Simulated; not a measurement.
Species: Co4+. Configuration: [Ne] 3s2 3p5 3d5 4s1 (not the ground configuration). All-electron calculation, non-relativistic Kohn-Sham, OLYP, spin-polarised, spherical densities, point nucleus; open shells are filled with parallel spins first. Program: a radial shooting solver on a logarithmic mesh with Libxc functionals.

Local quantities along the radius. ELF = 1/(1 + alpha^2) is the electron localisation function; alpha = (tau - tau_W)/tau_unif compares the Pauli kinetic energy density with that of the uniform gas (summed over spins); 4 pi r^2 rho is in e/bohr; -r V(r) is the screened charge that the Kohn-Sham potential of spin up presents (atomic units); r v_xc is r times the local exchange-correlation potential of spin up (hartree bohr).

r (bohr),ELF,alpha,4 pi r^2 rho,-r V(r),r v_xc
0.004593,1.000,0.01770,2.769,26.57,-0.1145
0.005934,1.000,0.01952,4.299,26.44,-0.1424
0.007665,1.000,0.02216,6.534,26.27,-0.1764
0.009981,0.999,0.02626,9.779,26.05,-0.2186
0.01289,0.999,0.03253,13.95,25.77,-0.2666
0.01665,0.998,0.04294,19.03,25.42,-0.3211
0.02151,0.996,0.06146,24.51,24.98,-0.3801
0.02801,0.990,0.09899,29.48,24.41,-0.4414
0.03618,0.969,0.1779,32.21,23.73,-0.4935
0.04674,0.884,0.3622,31.82,22.91,-0.5269
0.06038,0.618,0.7856,28.76,21.91,-0.5291
0.07862,0.320,1.457,25.65,20.70,-0.5170
0.1016,0.305,1.510,26.36,19.44,-0.5992
0.1312,0.547,0.9105,31.45,18.03,-0.7283
0.1695,0.774,0.5402,36.21,16.46,-0.8473
0.2207,0.815,0.4771,33.74,14.76,-0.9192
0.285,0.600,0.8166,24.00,13.04,-0.8746
0.3682,0.226,1.851,15.56,11.31,-0.8055
0.4756,0.344,1.381,14.87,9.792,-0.9807
0.6193,0.725,0.6152,17.31,8.256,-1.147
0.8,0.788,0.5194,14.92,6.969,-1.207
1.033,0.638,0.7533,8.546,5.976,-1.092
1.335,0.315,1.475,3.537,5.238,-0.8280
1.738,0.237,1.797,1.404,4.856,-0.6918
2.245,0.521,0.9589,0.6137,4.610,-0.5594
2.9,0.801,0.4988,0.1858,4.382,-0.3723
3.747,0.880,0.3691,0.02865,4.496,-0.4946
4.879,0.802,0.4963,0.001454,4.259,-0.2593

On this mesh the ELF has minima near r = 0.089, 0.42, 1.5 bohr, which separate the shells, and maxima near 0.19 (0.82), 0.80 (0.79), 3.7 (0.88).

Time and hardware: the calculation behind this took 0.11 s of wall time on one thread (processor not recorded).
